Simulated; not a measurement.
The numbers below are computed, except where a source is named.
U III, 90 electrons, occupied as [Rn] 5f3 7p1 (not the ground configuration).

Code: a radial shooting solver on a logarithmic mesh with Libxc functionals. Model: Dirac Kohn-Sham, PBE, spin-unpolarised, spherical densities, point nucleus; open shells are shared between the two j in proportion to 2j + 1.

Energy parts (eV):
| part | energy |
|---|---|
| total | -764150.87 |
| kinetic | 937886.51 |
| electron-nucleus | -1972577.55 |
| Hartree | 283553.29 |
| exchange-correlation | -13013.13 |

Orbitals (lengths in bohr, moments of r in powers of bohr; r(90%) holds 90 % of the orbital's charge):
orbital      occ.  eigenvalue (eV)  r(90%)       <r^4>
1s1/2           2        -115851.2  0.0253   1.953e-07
2s1/2           2        -21648.01  0.0894  0.00002653
2p1/2           2        -20868.85  0.0775  0.00001520
2p3/2           4        -17039.00  0.0910  0.00002872
3s1/2           2        -5475.959   0.217   0.0009441
3p1/2           2        -5123.188   0.209   0.0008018
3p3/2           4        -4240.698   0.235    0.001275
3d3/2           4        -3684.694   0.210   0.0008072
3d5/2           6        -3505.773   0.217   0.0009217
4s1/2           2        -1406.965   0.458     0.01918
4p1/2           2        -1248.275   0.462     0.01957
4p3/2           4        -1018.224   0.513     0.02984
4d3/2           4        -766.2704   0.521     0.03136
4d5/2           6        -723.9906   0.536     0.03525
4f5/2           6        -392.9628   0.546     0.03777
4f7/2           8        -381.9502   0.554     0.03998
5s1/2           2        -324.6376   0.943      0.3485
5p1/2           2        -263.1757   0.989      0.4202
5p3/2           4        -208.8238    1.10      0.6470
5d3/2           4        -119.1315    1.26       1.110
5d5/2           6        -111.0801    1.31       1.264
6s1/2           2         -63.4888    2.08       8.281
6p1/2           2         -45.6744    2.34       13.19
6p3/2           4         -36.5830    2.66       21.90
5f5/2     1.28571         -19.3854    2.27       12.42
5f7/2     1.71429         -18.5198    2.34       13.96
7p1/2    0.333333         -12.4398    5.78       480.6
7p3/2    0.666667         -11.0763    6.34       703.5

The highest occupied level is 7p3/2 at -11.076 eV. The density falls to 0.001 e/bohr^3 at r = 4.76 bohr. Summed over all electrons, <r^2> = 73.62 bohr^2, which gives a Langevin (diamagnetic) susceptibility term of -58.3 x 10^-6 cm^3/mol.

The calculation behind this took 0.29 s on one thread (processor not recorded).
